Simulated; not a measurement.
The neptunium ion Np4+, 89 electrons, occupied as [Hg] 5f3 6p5 6f1 (not the ground configuration). Calculated with a radial shooting solver on a logarithmic mesh with Libxc functionals: Dirac Kohn-Sham, PBEsol, spin-unpolarised, spherical densities, point nucleus; open shells fill j = l - 1/2 first.

Unscreened Slater integrals over Kohn-Sham orbitals (cm^-1). Large and small components are both included. Empty in this configuration: 5f7/2.

integral          value
F0(6f5/2,6f5/2)   51274
F2(6f5/2,6f5/2)   27850
F4(6f5/2,6f5/2)   18939
F0(6f5/2,5f5/2)   65845
F2(6f5/2,5f5/2)   13824
F4(6f5/2,5f5/2)  6100.0
G0(6f5/2,5f5/2)  3903.0
G2(6f5/2,5f5/2)  4588.0
G4(6f5/2,5f5/2)  3641.3
F0(6f5/2,6p3/2)   63326
F2(6f5/2,6p3/2)   18600
G2(6f5/2,6p3/2)  5012.4
G4(6f5/2,6p3/2)  3928.1
F0(6f5/2,6p1/2)   64170
G2(6f5/2,6p1/2)  2865.0
F0(6f5/2,5f7/2)   65717
F2(6f5/2,5f7/2)   14044
F4(6f5/2,5f7/2)  6211.5
G2(6f5/2,5f7/2)  4589.3
G4(6f5/2,5f7/2)  3660.4
G6(6f5/2,5f7/2)  2896.5
F0(5f5/2,5f5/2)  160390
F2(5f5/2,5f5/2)   80817
F4(5f5/2,5f5/2)   52950
F0(5f5/2,6p3/2)  128920
F2(5f5/2,6p3/2)   58056
G2(5f5/2,6p3/2)   37078
G4(5f5/2,6p3/2)   27937
F0(5f5/2,6p1/2)  139670
G2(5f5/2,6p1/2)   49149
F0(5f5/2,5f7/2)  158880
F2(5f5/2,5f7/2)   80041
F4(5f5/2,5f7/2)   52427
G2(5f5/2,5f7/2)   79953
G4(5f5/2,5f7/2)   52379
G6(5f5/2,5f7/2)   38487
F0(6p3/2,6p3/2)  114610
F2(6p3/2,6p3/2)   63267
F0(6p3/2,6p1/2)  120690
G2(6p3/2,6p1/2)   62841
F0(6p3/2,5f7/2)  128250
F2(6p3/2,5f7/2)   58445
G2(6p3/2,5f7/2)   38253
G4(6p3/2,5f7/2)   28678
F0(6p1/2,6p1/2)  128460
F0(6p1/2,5f7/2)  138800
G4(6p1/2,5f7/2)   36608
F0(5f7/2,5f7/2)  157420
F2(5f7/2,5f7/2)   79328
F4(5f7/2,5f7/2)   51955
F6(5f7/2,5f7/2)   38171

Run time: the calculation behind this took 0.28 s on one thread (processor not recorded).
